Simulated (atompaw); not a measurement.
# Pseudopotential generation for Br (Z = 35): PAW (atompaw), LDA (PW92), scalar-relativistic.

bromine (Br), PAW, made with atompaw 4.2.0.5 (LDA (PW92), scalar-relativistic). Core [Ar], reference 3d10 4s1 4p6. Waves: 4s (bound): rc 1.60 bohr; 4s channel at 2.4 Ry: rc 1.60 bohr; 4p (bound): rc 1.35 bohr; 4p channel at 0.55 Ry: rc 1.35 bohr; 3d (bound): rc 1.00 bohr; 3d channel at -4.6 Ry: rc 1.00 bohr. Local part: bessel scheme, radius 1.15 bohr. Core correction: smooth core density matched at 1.05 bohr. Augmentation charge: sinc compensation charge, radius 1.40 bohr; PAW radius 1.60 bohr; waves and projectors: custom rrkj gramschmidtortho.

All-electron outer shells of the reference configuration (LDA (PW92), scalar-relativistic, ld1.x):

```tsv
shell	level (eV)	outermost node (bohr)	outermost maximum (bohr)
3s	-238.75	0.23	0.48
3p	-174.76	0.21	0.48
3d	-68.52	–	0.43
4s	-21.12	0.67	1.41
4p	-8.59	0.70	1.64
```

Question: Estimate the cutoffs (Ry, on a coarse ladder) from which the occupation-weighted sum of valence levels, in a spherical-Bessel basis at the reference potential, stays within 10 and 1 mRy of its value at 400 Ry.

Answer: 160 Ry and 260 Ry.

Question: Does the potential have ghost states?

Answer: No extra level below or beside the all-electron valence levels (s, p, d, f tested).

Question: Is the overlap operator S = 1 + Σ q|β⟩⟨β| positive definite (Bessel basis up to 400 Ry)?

Answer: Yes: its lowest eigenvalue is 0.41 (s channel).

Question: Which valence shell sets the plane-wave cutoff?

Answer: 3d: its level needs 160 Ry to come within 1 mRy, against 30 Ry for 4p.

Time and hardware: the atompaw run behind this took 4.8 s of wall time on one thread (processor not recorded).
